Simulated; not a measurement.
A set of 12 reactions (group exchange), with CCSD(T)/CBS values in kJ/mol:

```
                                                                 reaction     ΔE
                                        `NC1C=C1` + CH₄ → `CC1C=C1` + NH₃  -16.8
                                 `CC(O)(F)CO` + CH₄ → `CC(C)(O)F` + CH₃OH   20.9
                              `OB(O)O` + `CC(F)CF` → `OB(O)CF` + `CC(O)F`  160.1
              `N[CH2][Zn][F]` + `C[SiH3]` → `[F][Zn][CH2][SiH3]` + CH₃NH₂  -28.3
`C/C=[C](\N)[AlH2]` + `F[Si](F)(F)F` → `F[Si](F)(F)[AlH2]` + `C/C=C(\N)F`  230.8
               `C[Se][Al]([F])[F]` + `CC=S` → `C[Se]CC=S` + `[F][AlH][F]`  136.3
                `[CH3][Cd][F]` + `CCC(C)N` → `C[CH2][Cd][CH3]` + `CC(N)F`   97.0
                              `BCB(N)[SiH3]` + CH₄ → `CB(N)[SiH3]` + `BC`   18.9
 `N[CH]([SiH3])[ZnH]` + `C1=C[SiH2]1` → `[ZnH][C]1=C[SiH2]1` + `NC[SiH3]`  -46.1
                `BN=CO` + `C#CC[SiH](F)Cl` → `BC[SiH](F)Cl` + `C#C/N=C/O`  111.2
                            `OB(O)O` + `Fc1ccsc1` → `OB(O)c1ccsc1` + `OF`  434.7
          `F[SiH]([AlH2])[GeH3]` + `C=C` → `C=C[SiH](F)[GeH3]` + `[AlH3]`   -7.5
```

Isolated molecules relaxed with PBE0-D4/def2-TZVP; ΔE leaves out vibrations. CCSD(T)/CBS adds triple-zeta CCSD(T) − MP2 to the extrapolated MP2 energy (def2 sets, frozen cores). This one scheme is used for every species. Double bonds are as drawn, so ΔE can hold a change between cis and trans. Functionals use def2-TZVPP. B3LYP here is the variant with VWN-RPA as its local correlation; programs differ in this. Elements past krypton have def2 core potentials. For Cd, Ge, Se outer-core shells are correlated without core-valence functions, which leaves a few kJ/mol of doubt a bond. Scalar relativity is left out up to krypton. One conformer a species, not always the lowest.

Give the mean, mean absolute and largest difference (level minus CCSD(T)/CBS, kJ/mol) for: r2SCAN-D4, PBE0-D4, B3LYP-D4, ωB97X-V, ωB97M-V, B2PLYP, r2SCAN, MP2/def2-TZVPP, SCS-MP2/def2-TZVPP, CCSD/def2-TZVPP, HF/def2-QZVPP, SCS-MP2/def2-QZVPP, HF/CBS(def2), CCSD/CBS(def2). (Estimate.)

Computed: 
```tsv
level	mean	mean absolute	largest
r2SCAN-D4	-0.9	4.8	-12.3
PBE0-D4	-3.0	6.3	-28.4
B3LYP-D4	-2.7	5.2	-19.3
ωB97X-V	-3.3	5.0	-25.1
ωB97M-V	-1.8	3.7	-11.7
B2PLYP	-1.5	3.4	-10.1
r2SCAN	-0.9	4.9	-13.0
MP2/def2-TZVPP	-0.1	5.8	14.8
SCS-MP2/def2-TZVPP	-1.4	3.6	-9.0
CCSD/def2-TZVPP	-0.8	2.5	-8.4
HF/def2-QZVPP	2.8	11.3	51.2
SCS-MP2/def2-QZVPP	0.0	3.4	9.5
HF/CBS(def2)	2.9	11.3	51.5
CCSD/CBS(def2)	1.1	2.2	10.6
```

The largest T1 diagnostic in the set is 0.016, for `CC=S` (customary mark 0.02).

CCSD(T)/CBS is a level of theory with its own doubt, and the functionals carry their triple-zeta basis error, so these figures describe this set and don't rank the functionals.

Wall times of runs on species here (3 to 16 atoms): PBE0-D4/def2-TZVPP single point (45 runs), 0.25 to 10 s each on 2 to 4 threads, plus one NVIDIA H100 GPU for 3 of the runs; wB97X-V/def2-TZVPP single point (45 runs), 0.75 to 18 s each on 2 to 4 threads, plus one NVIDIA H100 GPU for 3 of the runs; PBE0-D4/def2-TZVP relaxation (45 runs), 0.85 to 70 s each on 2 to 4 threads, plus one NVIDIA H100 GPU for 4 of the runs; PBE0-D4/def2-TZVP vibrational analysis (36 runs), 1.7 s to 4 min each on 2 to 4 threads, plus one NVIDIA H100 GPU for 2 of the runs. They ran on various AMD EPYC, Arm Neoverse and Intel Xeon processors (where recorded). Some hosts and some GPUs were shared, and the program was a development build.
